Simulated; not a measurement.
Species: B3+. Configuration: [He].

Calculated with a radial shooting solver on a logarithmic mesh with Libxc functionals: non-relativistic Kohn-Sham, PBE, spin-polarised, spherical densities, point nucleus.

Energy parts (Ry):
| part | energy |
|---|---|
| total | -43.96397 |
| kinetic | 43.87373 |
| electron-nucleus | -93.62290 |
| Hartree | 11.55923 |
| exchange-correlation | -5.77403 |

Orbitals (lengths in bohr, moments of r in powers of bohr; r(max) is where P^2 peaks):
1s: occ. 2; eigenvalue (Ry) -17.00142; r(max) 0.2098; <r> 0.3266

The highest occupied level is 1s at -231.32 eV. The density falls to 0.001 e/bohr^3 at r = 1.23 bohr. Summed over all electrons, <r^2> = 0.2888 bohr^2, which gives a Langevin (diamagnetic) susceptibility term of -0.229 x 10^-6 cm^3/mol. Virial ratio -V/T = 2.00206. For comparison, the ionisation energy in NIST's Atomic Spectra Database is 259.37 eV (theoretical). In exact Kohn-Sham theory the highest level is minus the ionisation energy, but local and semilocal functionals leave it too shallow, through self-interaction and a potential that decays too fast; potentials with the right tail come closer.

The calculation behind this needed 0.03 s of wall time on one thread (processor not recorded).
